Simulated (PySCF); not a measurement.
PySCF input for F4Ge, SMILES [F][Ge-]([F])([F])[F] (connectivity only; charge and spin as stated), charge -1, multiplicity 2, PBE/def2-SVPD. The structure is a C3v (trigonal-pyramidal) stationary point at B3LYP-D3(BJ)/def2-SVPD and need not be a minimum; radicals of this type, such as PF4, usually adopt a C2v seesaw shape. With PBE the highest occupied orbital lies at about zero energy, so the extra electron is at the edge of being unbound and the polarizability (in bohr³) can depend on the diffuse functions in the basis.

```python
import numpy as np
from pyscf import gto, scf, dft, lo
from pyscf.data import radii
from pyscf.prop.polarizability import uks as pol

mol = gto.M(
    atom='''
    Ge    0.00000000   -0.00000000   -0.20249226
    F    -0.00000001    0.00000001    1.59173571
    F     1.61189162   -0.93062606   -0.29058773
    F     0.00000000    1.86125212   -0.29058774
    F    -1.61189161   -0.93062606   -0.29058774
    ''',
    basis='def2-SVPD',
    charge=-1,
    spin=1,
    max_memory=1600,
    verbose=4,
)
mf = dft.UKS(mol, xc='pbe').density_fit(auxbasis='def2-universal-jkfit')
mf.grids.level = 3
mf.conv_tol = 1e-10
mf.max_cycle = 100
mf.kernel()
fine, coarse = mf.grids, dft.Grids(mol).set(level=1).build(with_non0tab=True)
for _ in range(3):  # follow internal instabilities
    mf.grids = coarse
    mo, _, stable, _ = mf.stability(return_status=True, nroots=4)
    mf.grids = fine
    if stable:
        break
    mf.kernel(mf.make_rdm1(mo, mf.mo_occ))
mf.analyze()

# [left out here: the lines that compute and print the populations, bond orders and multipoles]
```

Program output:

```
[...]
 ** Mulliken Spin Density (per AO)  **
spin_pop of  0 Ge 1s        0.00000
spin_pop of  0 Ge 2s        0.00001
spin_pop of  0 Ge 3s        0.00002
spin_pop of  0 Ge 4s        0.43338
spin_pop of  0 Ge 5s        0.01178
spin_pop of  0 Ge 6s        0.00755
spin_pop of  0 Ge 2px      -0.00000
spin_pop of  0 Ge 2py      -0.00000
spin_pop of  0 Ge 2pz       0.00000
spin_pop of  0 Ge 3px      -0.00001
spin_pop of  0 Ge 3py      -0.00001
spin_pop of  0 Ge 3pz       0.00000
spin_pop of  0 Ge 4px      -0.00145
spin_pop of  0 Ge 4py      -0.00145
spin_pop of  0 Ge 4pz       0.16737
spin_pop of  0 Ge 5px      -0.00004
spin_pop of  0 Ge 5py      -0.00004
spin_pop of  0 Ge 5pz       0.00036
spin_pop of  0 Ge 3dxy     -0.00006
spin_pop of  0 Ge 3dyz     -0.00008
spin_pop of  0 Ge 3dz^2    -0.00008
spin_pop of  0 Ge 3dxz     -0.00008
spin_pop of  0 Ge 3dx2-y2   -0.00006
spin_pop of  0 Ge 4dxy     -0.00002
spin_pop of  0 Ge 4dyz      0.00017
spin_pop of  0 Ge 4dz^2     0.00339
spin_pop of  0 Ge 4dxz      0.00017
spin_pop of  0 Ge 4dx2-y2   -0.00002
spin_pop of  0 Ge 5dxy     -0.00002
spin_pop of  0 Ge 5dyz      0.00007
spin_pop of  0 Ge 5dz^2     0.00186
spin_pop of  0 Ge 5dxz      0.00007
spin_pop of  0 Ge 5dx2-y2   -0.00002
spin_pop of  0 Ge 6dxy     -0.00004
spin_pop of  0 Ge 6dyz      0.00001
spin_pop of  0 Ge 6dz^2     0.00046
spin_pop of  0 Ge 6dxz      0.00001
spin_pop of  0 Ge 6dx2-y2   -0.00004
spin_pop of  1 F 1s        0.00000
spin_pop of  1 F 2s       -0.00005
spin_pop of  1 F 3s        0.00124
spin_pop of  1 F 4s        0.00130
spin_pop of  1 F 2px      -0.00066
spin_pop of  1 F 2py      -0.00066
spin_pop of  1 F 2pz       0.01593
spin_pop of  1 F 3px      -0.00005
spin_pop of  1 F 3py      -0.00005
spin_pop of  1 F 3pz       0.00004
spin_pop of  1 F 4px      -0.00001
spin_pop of  1 F 4py      -0.00001
spin_pop of  1 F 4pz      -0.00000
spin_pop of  1 F 3dxy     -0.00000
spin_pop of  1 F 3dyz      0.00000
spin_pop of  1 F 3dz^2     0.00005
spin_pop of  1 F 3dxz      0.00000
spin_pop of  1 F 3dx2-y2   -0.00000
spin_pop of  1 F 4dxy     -0.00001
spin_pop of  1 F 4dyz     -0.00001
spin_pop of  1 F 4dz^2     0.00045
spin_pop of  1 F 4dxz     -0.00001
spin_pop of  1 F 4dx2-y2   -0.00001
spin_pop of  2 F 1s       -0.00000
spin_pop of  2 F 2s        0.00782
spin_pop of  2 F 3s        0.00013
spin_pop of  2 F 4s        0.00226
spin_pop of  2 F 2px       0.07643
spin_pop of  2 F 2py       0.02482
spin_pop of  2 F 2pz       0.00761
spin_pop of  2 F 3px       0.00040
spin_pop of  2 F 3py      -0.00004
spin_pop of  2 F 3pz      -0.00001
spin_pop of  2 F 4px       0.00005
spin_pop of  2 F 4py       0.00001
spin_pop of  2 F 4pz       0.00002
spin_pop of  2 F 3dxy      0.00006
spin_pop of  2 F 3dyz      0.00001
spin_pop of  2 F 3dz^2     0.00003
spin_pop of  2 F 3dxz      0.00002
spin_pop of  2 F 3dx2-y2    0.00003
spin_pop of  2 F 4dxy      0.00005
spin_pop of  2 F 4dyz      0.00000
spin_pop of  2 F 4dz^2     0.00008
spin_pop of  2 F 4dxz      0.00000
spin_pop of  2 F 4dx2-y2    0.00001
spin_pop of  3 F 1s       -0.00000
spin_pop of  3 F 2s        0.00782
spin_pop of  3 F 3s        0.00013
spin_pop of  3 F 4s        0.00226
spin_pop of  3 F 2px      -0.00099
spin_pop of  3 F 2py       0.10223
spin_pop of  3 F 2pz       0.00762
spin_pop of  3 F 3px      -0.00027
spin_pop of  3 F 3py       0.00062
spin_pop of  3 F 3pz      -0.00001
spin_pop of  3 F 4px      -0.00001
spin_pop of  3 F 4py       0.00007
spin_pop of  3 F 4pz       0.00002
spin_pop of  3 F 3dxy      0.00002
spin_pop of  3 F 3dyz      0.00002
spin_pop of  3 F 3dz^2     0.00003
spin_pop of  3 F 3dxz      0.00000
spin_pop of  3 F 3dx2-y2    0.00007
spin_pop of  3 F 4dxy     -0.00001
spin_pop of  3 F 4dyz      0.00000
spin_pop of  3 F 4dz^2     0.00008
spin_pop of  3 F 4dxz      0.00000
spin_pop of  3 F 4dx2-y2    0.00007
spin_pop of  4 F 1s       -0.00000
spin_pop of  4 F 2s        0.00782
spin_pop of  4 F 3s        0.00013
spin_pop of  4 F 4s        0.00226
spin_pop of  4 F 2px       0.07643
spin_pop of  4 F 2py       0.02482
spin_pop of  4 F 2pz       0.00761
spin_pop of  4 F 3px       0.00040
spin_pop of  4 F 3py      -0.00004
spin_pop of  4 F 3pz      -0.00001
spin_pop of  4 F 4px       0.00005
spin_pop of  4 F 4py       0.00001
spin_pop of  4 F 4pz       0.00002
spin_pop of  4 F 3dxy      0.00006
spin_pop of  4 F 3dyz      0.00001
spin_pop of  4 F 3dz^2     0.00003
spin_pop of  4 F 3dxz      0.00002
spin_pop of  4 F 3dx2-y2    0.00003
spin_pop of  4 F 4dxy      0.00005
spin_pop of  4 F 4dyz      0.00000
spin_pop of  4 F 4dz^2     0.00008
spin_pop of  4 F 4dxz      0.00000
spin_pop of  4 F 4dx2-y2    0.00001
 ** Mulliken Spin Density (per atom)  **
spin density of  0 Ge =      0.62316
spin density of  1 F =      0.01747
spin density of  2 F =      0.11979
spin density of  3 F =      0.11979
spin density of  4 F =      0.11979
 ** Mulliken pop alpha/beta on meta-lowdin orthogonal AOs **
 ** Mulliken pop       alpha | beta **
pop of  0 Ge 1s        1.00000 | 1.00000
pop of  0 Ge 2s        0.99998 | 0.99997
pop of  0 Ge 3s        0.99982 | 0.99980
pop of  0 Ge 4s        0.87149 | 0.43811
pop of  0 Ge 5s        0.01755 | 0.00578
pop of  0 Ge 6s        0.00768 | 0.00013
pop of  0 Ge 2px       0.99999 | 0.99999
pop of  0 Ge 2py       0.99999 | 0.99999
pop of  0 Ge 2pz       0.99999 | 0.99999
pop of  0 Ge 3px       0.99992 | 0.99993
pop of  0 Ge 3py       0.99992 | 0.99993
pop of  0 Ge 3pz       0.99993 | 0.99993
pop of  0 Ge 4px       0.21518 | 0.21664
pop of  0 Ge 4py       0.21518 | 0.21664
pop of  0 Ge 4pz       0.35596 | 0.18858
pop of  0 Ge 5px       0.00534 | 0.00538
pop of  0 Ge 5py       0.00534 | 0.00538
pop of  0 Ge 5pz       0.00472 | 0.00437
pop of  0 Ge 3dxy      0.99969 | 0.99974
pop of  0 Ge 3dyz      0.99972 | 0.99980
pop of  0 Ge 3dz^2     0.99970 | 0.99977
pop of  0 Ge 3dxz      0.99972 | 0.99980
pop of  0 Ge 3dx2-y2    0.99969 | 0.99974
pop of  0 Ge 4dxy      0.00282 | 0.00284
pop of  0 Ge 4dyz      0.00279 | 0.00262
pop of  0 Ge 4dz^2     0.00553 | 0.00214
pop of  0 Ge 4dxz      0.00279 | 0.00262
pop of  0 Ge 4dx2-y2    0.00282 | 0.00284
pop of  0 Ge 5dxy      0.00118 | 0.00120
pop of  0 Ge 5dyz      0.00165 | 0.00158
pop of  0 Ge 5dz^2     0.00210 | 0.00024
pop of  0 Ge 5dxz      0.00165 | 0.00158
pop of  0 Ge 5dx2-y2    0.00118 | 0.00120
pop of  0 Ge 6dxy      0.00022 | 0.00026
pop of  0 Ge 6dyz      0.00006 | 0.00005
pop of  0 Ge 6dz^2     0.00082 | 0.00036
pop of  0 Ge 6dxz      0.00006 | 0.00005
pop of  0 Ge 6dx2-y2    0.00022 | 0.00026
pop of  1 F 1s        0.99998 | 0.99998
pop of  1 F 2s        0.94178 | 0.94183
pop of  1 F 3s        0.00336 | 0.00213
pop of  1 F 4s        0.00226 | 0.00097
pop of  1 F 2px       0.97125 | 0.97191
pop of  1 F 2py       0.97125 | 0.97191
pop of  1 F 2pz       0.87779 | 0.86187
pop of  1 F 3px       0.00217 | 0.00222
pop of  1 F 3py       0.00217 | 0.00222
pop of  1 F 3pz       0.00086 | 0.00082
pop of  1 F 4px       0.00024 | 0.00025
pop of  1 F 4py       0.00024 | 0.00025
pop of  1 F 4pz       0.00038 | 0.00039
pop of  1 F 3dxy      0.00005 | 0.00005
pop of  1 F 3dyz      0.00051 | 0.00050
pop of  1 F 3dz^2     0.00119 | 0.00114
pop of  1 F 3dxz      0.00051 | 0.00050
pop of  1 F 3dx2-y2    0.00005 | 0.00005
pop of  1 F 4dxy      0.00017 | 0.00019
pop of  1 F 4dyz      0.00036 | 0.00037
pop of  1 F 4dz^2     0.00120 | 0.00074
pop of  1 F 4dxz      0.00036 | 0.00037
pop of  1 F 4dx2-y2    0.00017 | 0.00019
pop of  2 F 1s        0.99998 | 0.99998
pop of  2 F 2s        0.95633 | 0.94852
pop of  2 F 3s        0.00224 | 0.00210
pop of  2 F 4s        0.00325 | 0.00099
pop of  2 F 2px       0.93012 | 0.85369
pop of  2 F 2py       0.95451 | 0.92969
pop of  2 F 2pz       0.97616 | 0.96854
pop of  2 F 3px       0.00174 | 0.00133
pop of  2 F 3py       0.00228 | 0.00233
pop of  2 F 3pz       0.00252 | 0.00253
pop of  2 F 4px       0.00040 | 0.00035
pop of  2 F 4py       0.00023 | 0.00022
pop of  2 F 4pz       0.00018 | 0.00016
pop of  2 F 3dxy      0.00059 | 0.00053
pop of  2 F 3dyz      0.00010 | 0.00010
pop of  2 F 3dz^2     0.00026 | 0.00023
pop of  2 F 3dxz      0.00029 | 0.00027
pop of  2 F 3dx2-y2    0.00044 | 0.00041
pop of  2 F 4dxy      0.00045 | 0.00040
pop of  2 F 4dyz      0.00013 | 0.00012
pop of  2 F 4dz^2     0.00035 | 0.00027
pop of  2 F 4dxz      0.00026 | 0.00026
pop of  2 F 4dx2-y2    0.00028 | 0.00027
pop of  3 F 1s        0.99998 | 0.99998
pop of  3 F 2s        0.95633 | 0.94852
pop of  3 F 3s        0.00224 | 0.00210
pop of  3 F 4s        0.00325 | 0.00099
pop of  3 F 2px       0.96671 | 0.96769
pop of  3 F 2py       0.91792 | 0.81570
pop of  3 F 2pz       0.97616 | 0.96854
pop of  3 F 3px       0.00256 | 0.00282
pop of  3 F 3py       0.00146 | 0.00084
pop of  3 F 3pz       0.00252 | 0.00252
pop of  3 F 4px       0.00015 | 0.00016
pop of  3 F 4py       0.00048 | 0.00041
pop of  3 F 4pz       0.00018 | 0.00016
pop of  3 F 3dxy      0.00037 | 0.00035
pop of  3 F 3dyz      0.00038 | 0.00036
pop of  3 F 3dz^2     0.00026 | 0.00023
pop of  3 F 3dxz      0.00001 | 0.00001
pop of  3 F 3dx2-y2    0.00066 | 0.00059
pop of  3 F 4dxy      0.00020 | 0.00021
pop of  3 F 4dyz      0.00033 | 0.00033
pop of  3 F 4dz^2     0.00035 | 0.00027
pop of  3 F 4dxz      0.00006 | 0.00006
pop of  3 F 4dx2-y2    0.00053 | 0.00046
pop of  4 F 1s        0.99998 | 0.99998
pop of  4 F 2s        0.95633 | 0.94852
pop of  4 F 3s        0.00224 | 0.00210
pop of  4 F 4s        0.00325 | 0.00099
pop of  4 F 2px       0.93012 | 0.85369
pop of  4 F 2py       0.95451 | 0.92969
pop of  4 F 2pz       0.97616 | 0.96854
pop of  4 F 3px       0.00174 | 0.00133
pop of  4 F 3py       0.00228 | 0.00233
pop of  4 F 3pz       0.00252 | 0.00253
pop of  4 F 4px       0.00040 | 0.00035
pop of  4 F 4py       0.00023 | 0.00022
pop of  4 F 4pz       0.00018 | 0.00016
pop of  4 F 3dxy      0.00059 | 0.00053
pop of  4 F 3dyz      0.00010 | 0.00010
pop of  4 F 3dz^2     0.00026 | 0.00023
pop of  4 F 3dxz      0.00029 | 0.00027
pop of  4 F 3dx2-y2    0.00044 | 0.00041
pop of  4 F 4dxy      0.00045 | 0.00040
pop of  4 F 4dyz      0.00013 | 0.00012
pop of  4 F 4dz^2     0.00035 | 0.00027
pop of  4 F 4dxz      0.00026 | 0.00026
pop of  4 F 4dx2-y2    0.00028 | 0.00027
In total            35.00000 | 34.00000
 [note: PySCF takes these on meta-Lowdin orbitals]
 ** Mulliken atomic charges   ( Nelec_alpha | Nelec_beta ) **
charge of  0Ge =      1.17836  (    15.72240     15.09924 )
charge of  1F =     -0.53912  (     4.77829      4.76083 )
charge of  2F =     -0.54641  (     4.83310      4.71331 )
charge of  3F =     -0.54641  (     4.83310      4.71331 )
charge of  4F =     -0.54641  (     4.83310      4.71331 )

WARN: System has nonzero charge -1; the dipole moment is origin-dependent.
Location of origin: [0. 0. 0.]

Dipole moment(X, Y, Z, Debye): -0.00000, -0.00007, -0.93394
Mulliken charges [ 1.4775 -0.6762 -0.6004 -0.6004 -0.6004] spin [ 1.0053 -0.0197  0.0048  0.0048  0.0048]
lowdin charges [ 1.0683 -0.4875 -0.5269 -0.5269 -0.5269] spin [0.4405 0.0382 0.1738 0.1738 0.1738]
meta_lowdin charges [ 1.1784 -0.5391 -0.5464 -0.5464 -0.5464] spin [0.6232 0.0175 0.1198 0.1198 0.1198]
bond order Ge1-F2: Mayer 0.559, Wiberg (Lowdin) 1.169
bond order Ge1-F3: Mayer 0.412, Wiberg (Lowdin) 1.222
bond order F2-F3: Mayer -0.011, Wiberg (Lowdin) 0.195
bond order Ge1-F4: Mayer 0.412, Wiberg (Lowdin) 1.222
bond order F2-F4: Mayer -0.011, Wiberg (Lowdin) 0.195
bond order F3-F4: Mayer 0.016, Wiberg (Lowdin) 0.109
bond order Ge1-F5: Mayer 0.412, Wiberg (Lowdin) 1.222
bond order F2-F5: Mayer -0.011, Wiberg (Lowdin) 0.195
bond order F3-F5: Mayer 0.016, Wiberg (Lowdin) 0.109
bond order F4-F5: Mayer 0.016, Wiberg (Lowdin) 0.109
dipole / D [-0.000e+00 -1.000e-04 -9.339e-01] traceless quadrupole (Buckingham) / D A [[-2.1377  0.      0.    ]
 [ 0.     -2.1379 -0.    ]
 [ 0.     -0.      4.2755]]
ESP charges [ 0.4393 -0.294  -0.3814 -0.3826 -0.3814]
Isotropic polarizability 49.3100242688
Polarizability anisotropy 5.6134817339
```

The calculation finished and met its thresholds.

Cost: about 2.4 core-minutes (a rough figure).
